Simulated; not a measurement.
Species: Ac LIV. Configuration: [Kr]. All-electron calculation, Dirac Kohn-Sham, LDA (Slater exchange, Perdew-Wang correlation), spin-unpolarised, spherical densities, finite nucleus; Fermi nuclear charge, rms radius 5.6697 fm. Program: a radial shooting solver on a logarithmic mesh with Libxc functionals.

Spin-orbit splittings of the eigenvalues, e(l+1/2) - e(l-1/2), with zeta = 2 splitting/(2l+1) and mean radii in bohr:

2p: occ. 6; splitting (eV) 3251; zeta (eV) 2167; <r> j=l-1/2 0.04830; <r> j=l+1/2 0.05807
3p: occ. 6; splitting (eV) 767.9; zeta (eV) 511.9; <r> j=l-1/2 0.1434; <r> j=l+1/2 0.1601
3d: occ. 10; splitting (eV) 160.6; zeta (eV) 64.23; <r> j=l-1/2 0.1380; <r> j=l+1/2 0.1429
4p: occ. 6; splitting (eV) 257.0; zeta (eV) 171.3; <r> j=l-1/2 0.3008; <r> j=l+1/2 0.3251

Time and hardware: the calculation behind this took 2.5 s of wall time on one thread (processor not recorded).
